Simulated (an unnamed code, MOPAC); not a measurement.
drum (HSn)5(2,2,2-trifluoroethylSn)O6(HCO2)6, neutral singlet in the gas phase. In the def2 sets core potentials replace the inner electrons of Sn.

Cartesian coordinates (Å):
```xyz
48

Sn     2.0702     0.0701     0.4227
O      0.7514     1.7353     0.3992
Sn    -1.3118     1.9128     0.9176
O     -2.1116    -0.0442     0.6692
Sn    -1.2269    -1.9807     0.7592
O      0.8221    -1.6341     0.2636
O      1.5317     0.1418    -1.6390
Sn     0.6362     2.0773    -1.7124
O     -1.4012     1.7407    -1.2158
Sn    -2.6555     0.0283    -1.4006
O     -1.3250    -1.6359    -1.3545
Sn     0.7269    -1.8204    -1.8688
O      3.6782     1.5315    -0.0146
O      2.7096     2.8592    -1.6029
C      3.6560     2.4795    -0.8554
H      4.6081     3.0624    -0.9478
O      0.2553     4.2065    -1.2694
O     -1.0184     4.0952     0.6246
C     -0.3990     4.6945    -0.3000
H     -0.4308     5.8134    -0.2588
O     -3.4106     2.6207     0.8419
O     -4.3158     1.3792    -0.8496
C     -4.3355     2.2639     0.0565
H     -5.3087     2.8047     0.1783
O     -4.2578    -1.4280    -0.9684
O     -3.2933    -2.7755     0.6047
C     -4.2358    -2.3905    -0.1449
H     -5.1851    -2.9807    -0.0722
O     -0.8182    -4.1107     0.2850
O      0.4640    -3.9953    -1.6026
C     -0.1634    -4.5971    -0.6803
H     -0.1311    -5.7156    -0.7304
O      2.8366    -2.5126    -1.8015
O      3.7357    -1.2865    -0.0955
C      3.7575    -2.1663    -1.0085
H      4.7295    -2.7099    -1.1270
H     -1.2482     2.0746     2.6216
H     -1.1721    -2.2879     2.4397
H      0.5450     2.3225    -3.4099
H     -3.0369     0.0902    -3.0750
H      0.6526    -1.9327    -3.5813
C      2.6453     0.1153     2.5169
C      1.6659    -0.5696     3.4241
F      1.6395    -1.9101     3.2415
F      1.9332    -0.3492     4.7326
F      0.3853    -0.1152     3.2098
H      2.7161     1.1860     2.7818
H      3.6410    -0.3571     2.5969
```
Charge 0, multiplicity 1.

All levels are single points at this geometry (PBE-D3(BJ)/def2-SVP); Pople sets use spherical d functions. Orbital energies aren't observables, and empty levels follow the basis.

PBE-D3(BJ)/def2-SVP in the unnamed code gives HOMO (eV) = -6.73.

Question: Estimate the HOMO (eV) from each of these levels: PBE0-D3(BJ)/def2-SVP in the unnamed code; AM1 in MOPAC; PM3 in MOPAC; PM6 in MOPAC; PM7 in MOPAC.

Answer: 
| level | HOMO (eV) |
|---|---|
| PBE0-D3(BJ)/def2-SVP in the unnamed code | -8.28 |
| AM1 in MOPAC | -9.02 |
| PM3 in MOPAC | -10.46 |
| PM6 in MOPAC | -10.23 |
| PM7 in MOPAC | -8.46 |
